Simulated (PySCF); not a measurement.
**[Lr(HCN)]3+ at several levels of theory**

Computed with PySCF 2.14.0 (density fitting, no spin-orbit coupling) at the geometry relaxed with PBE0:

```xyz
4
[Lr(HCN)]3+ (singlet)
Lr    0.0000    0.0000   -0.0608
N     0.0000    0.0000    2.0921
C     0.0000    0.0000    3.2572
H     0.0000    0.0000    4.3753
```

```
level                                                                    basis    state  HOMO (eV)  gap (eV)  charge on Lr1 (e)  population of f-type functions on Lr1 (core shells left out)  dipole about the centre of mass (D)  largest force component (eV/Å)
 PBE0     Lr Stuttgart RSC 1997 with ECP60, N def2-SVP, C def2-SVP, H def2-SVP  singlet     -27.53      6.79               2.51                                                         14.01                                 7.40                            0.00
TPSSh                                                                 the same  singlet     -26.73      5.63               2.50                                                         14.01                                 7.48                            0.62
 PBE0  Lr Stuttgart RSC 1997 with ECP60, N def2-TZVP, C def2-TZVP, H def2-TZVP  singlet     -27.43      6.69               2.54                                                         14.00                                 7.42                            0.95
```

Charges are Mulliken's, which hang on the basis. The relaxation used the grid (50, 194), these runs (75, 302) or, all-electron (x2c bases, spin-free X2C Hamiltonian), (99, 590).

What does BP86 with Lr Stuttgart RSC 1997 with ECP60, N def2-SVP, C def2-SVP, H def2-SVP give here?

state singlet, HOMO (eV) -26.34, gap (eV) 4.75, charge on Lr1 (e) 2.46, population of f-type functions on Lr1 (core shells left out) 14.01, dipole about the centre of mass (D) 7.60, largest force component (eV/Å) 1.56. Time: 15 s on 2 threads of Intel(R) Xeon(R) Platinum 8259CL CPU @ 2.50GHz (Skylake/Cascade Lake), on a shared host, from an already converged density.

In the first row's basis the gap widens with exact exchange: 4.8 eV for BP86 (none); 5.6 to 6.8 eV for TPSSh, PBE0 (a fixed share).

No other spin state of this charge was computed.
